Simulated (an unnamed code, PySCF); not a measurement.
Here is a job for the unnamed code.
Unnamed-code input:
```yaml
crystal:
  periodic: [false, false, false]
  atoms:
    - {symbol: B, position_ang: [0.92298698, -0.01271964, -0.00072421]}
    - {symbol: B, position_ang: [-0.92298698, 0.01271964, 0.00072421]}
    - {symbol: H, position_ang: [0.01321611, 0.95939326, -0.00668840]}
    - {symbol: C, position_ang: [1.76717295, -0.01484870, 1.36197088]}
    - {symbol: H, position_ang: [2.40576527, -0.89396417, 1.43093355]}
    - {symbol: H, position_ang: [1.14819008, -0.00009016, 2.25586230]}
    - {symbol: H, position_ang: [2.42975092, 0.84721944, 1.41879491]}
    - {symbol: C, position_ang: [1.76477195, -0.03382487, -1.36474219]}
    - {symbol: H, position_ang: [2.40325262, -0.91382284, -1.42258707]}
    - {symbol: H, position_ang: [2.42723826, 0.82736077, -1.43472571]}
    - {symbol: H, position_ang: [1.14421571, -0.03150138, -2.25766101]}
    - {symbol: H, position_ang: [-0.01321611, -0.95939326, 0.00668840]}
    - {symbol: C, position_ang: [-1.76477195, 0.03382487, 1.36474219]}
    - {symbol: H, position_ang: [-2.42723826, -0.82736077, 1.43472571]}
    - {symbol: H, position_ang: [-2.40325262, 0.91382284, 1.42258707]}
    - {symbol: H, position_ang: [-1.14421571, 0.03150138, 2.25766101]}
    - {symbol: C, position_ang: [-1.76717295, 0.01484870, -1.36197088]}
    - {symbol: H, position_ang: [-2.42975092, -0.84721944, -1.41879491]}
    - {symbol: H, position_ang: [-1.14819008, 0.00009016, -2.25586230]}
    - {symbol: H, position_ang: [-2.40576527, 0.89396417, -1.43093355]}
basis:
  gaussian:
    orbitals: STO-3G
hamiltonian:
  xc: r2scan
accuracy: high
```

Problem. Write the same job for PySCF.

Solution. One answer among several that fit: 
```python
from pyscf import gto, scf, dft

mol = gto.Mole()
mol.atom = '''
    B     0.92298698   -0.01271964   -0.00072421
    B    -0.92298698    0.01271964    0.00072421
    H     0.01321611    0.95939326   -0.00668840
    C     1.76717295   -0.01484870    1.36197088
    H     2.40576527   -0.89396417    1.43093355
    H     1.14819008   -0.00009016    2.25586230
    H     2.42975092    0.84721944    1.41879491
    C     1.76477195   -0.03382487   -1.36474219
    H     2.40325262   -0.91382284   -1.42258707
    H     2.42723826    0.82736077   -1.43472571
    H     1.14421571   -0.03150138   -2.25766101
    H    -0.01321611   -0.95939326    0.00668840
    C    -1.76477195    0.03382487    1.36474219
    H    -2.42723826   -0.82736077    1.43472571
    H    -2.40325262    0.91382284    1.42258707
    H    -1.14421571    0.03150138    2.25766101
    C    -1.76717295    0.01484870   -1.36197088
    H    -2.42975092   -0.84721944   -1.41879491
    H    -1.14819008    0.00009016   -2.25586230
    H    -2.40576527    0.89396417   -1.43093355
'''
mol.basis = 'sto-3g'
mol.verbose = 4
mol.build()

mf = dft.RKS(mol)
mf.xc = 'r2scan'
mf.grids.atom_grid = (99, 590)
mf.grids.prune = None
mf.kernel()
```

Both were run: the unnamed code gave -207.935537 Eh and PySCF -207.935515 Eh, 0.023 mEh apart.
